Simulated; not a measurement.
Pr2+, 57 electrons, occupied as [Xe] 4f2.5 5f0.5 (fractional occupations, a model configuration).

Calculated with a radial shooting solver on a logarithmic mesh with Libxc functionals: scalar-relativistic Kohn-Sham, AM05, spin-polarised, spherical densities, point nucleus; open shells are filled with parallel spins first (spin-orbit coupling, left out, can overturn this in heavy ions).

Energy parts (eV):
total: -251163.87
kinetic: 266719.57
electron-nucleus: -608511.65
Hartree: 96309.39
exchange-correlation: -5681.18

Orbitals (lengths in bohr, moments of r in powers of bohr; <r^-3> diverges for s and p1/2; r(max) is where P^2 peaks):
| orbital | occ. | eigenvalue (eV) | <r^-3> | <r> | <r^2> | r(max) |
|---|---|---|---|---|---|---|
| 1s up | 1 | -41796.28 | - | 0.02411 | 0.0007905 | 0.01542 |
| 1s down | 1 | -41796.28 | - | 0.02411 | 0.0007905 | 0.01542 |
| 2s up | 1 | -6740.631 | - | 0.1031 | 0.01255 | 0.08731 |
| 2s down | 1 | -6740.617 | - | 0.1031 | 0.01255 | 0.08731 |
| 2p up | 3 | -6034.984 | 8473 | 0.09058 | 0.01001 | 0.07030 |
| 2p down | 3 | -6034.975 | 8473 | 0.09058 | 0.01001 | 0.07030 |
| 3s up | 1 | -1468.909 | - | 0.2727 | 0.08494 | 0.2493 |
| 3s down | 1 | -1468.217 | - | 0.2726 | 0.08489 | 0.2493 |
| 3p up | 3 | -1245.460 | 1710 | 0.2707 | 0.08494 | 0.2441 |
| 3p down | 3 | -1244.770 | 1711 | 0.2706 | 0.08487 | 0.2440 |
| 3d up | 5 | -931.3394 | 234.1 | 0.2477 | 0.07227 | 0.2005 |
| 3d down | 5 | -930.8004 | 234.3 | 0.2475 | 0.07218 | 0.2004 |
| 4s up | 1 | -307.2916 | - | 0.6225 | 0.4372 | 0.5789 |
| 4s down | 1 | -305.4686 | - | 0.6223 | 0.4370 | 0.5788 |
| 4p up | 3 | -234.2067 | 371.6 | 0.6592 | 0.4942 | 0.6044 |
| 4p down | 3 | -232.3661 | 371.7 | 0.6590 | 0.4939 | 0.6042 |
| 4d up | 5 | -129.6847 | 41.78 | 0.7259 | 0.6114 | 0.6353 |
| 4d down | 5 | -127.8175 | 41.78 | 0.7258 | 0.6115 | 0.6350 |
| 4f up | 2.5 | -19.8051 | 4.687 | 1.059 | 1.465 | 0.6854 |
| 4f down | 0 | -18.1394 | 4.582 | 1.085 | 1.558 | 0.6863 |
| 5s up | 1 | -56.6428 | - | 1.482 | 2.465 | 1.341 |
| 5s down | 1 | -55.4292 | - | 1.493 | 2.500 | 1.348 |
| 5p up | 3 | -38.4292 | 54.55 | 1.707 | 3.289 | 1.511 |
| 5p down | 3 | -37.4974 | 52.82 | 1.723 | 3.352 | 1.522 |
| 5d up | 0 | -16.3402 | 3.443 | 2.451 | 6.945 | 2.027 |
| 5d down | 0 | -15.8927 | 3.253 | 2.493 | 7.185 | 2.054 |
| 5f up | 0.5 | -5.5981 | 0.08308 | 6.445 | 46.21 | 5.957 |
| 6s up | 0 | -14.8799 | - | 3.642 | 14.88 | 3.256 |
| 6s down | 0 | -14.6661 | - | 3.653 | 14.93 | 3.297 |

The highest occupied level is 5f up at -5.598 eV. The configuration is held as typed, so some empty levels lie below it. Summed over all electrons, <r^2> = 63.10 bohr^2, which gives a Langevin (diamagnetic) susceptibility term of -50 x 10^-6 cm^3/mol.

Timing: the run behind this took 0.33 s (wall time) on one thread (processor not recorded).
